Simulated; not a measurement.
Problem. All-electron atom: Th LXXIX in [Ne] 3s2. Calculated with a radial shooting solver on a logarithmic mesh with Libxc functionals: scalar-relativistic Kohn-Sham, Slater X-alpha with alpha = 0.583, spin-polarised, spherical densities, point nucleus. Some entries of the table are withheld. Estimate them.

orbital  occ.  eigenvalue (hartree)  <r^2> (bohr^2)  <1/r> (bohr^-1)
1s          2             -4317.282       0.0002781            118.2
2s          2             -1014.124        0.004073              (1)
2p          6             -893.3056             (2)            23.76
3s          2             -414.9970         0.02291            11.29

Solution. 
(1) 2s <1/r> (bohr^-1): 28.16
(2) 2p <r^2> (bohr^2): 0.003569

Time and hardware: the calculation behind this took 0.13 s of wall time on one thread (processor not recorded).
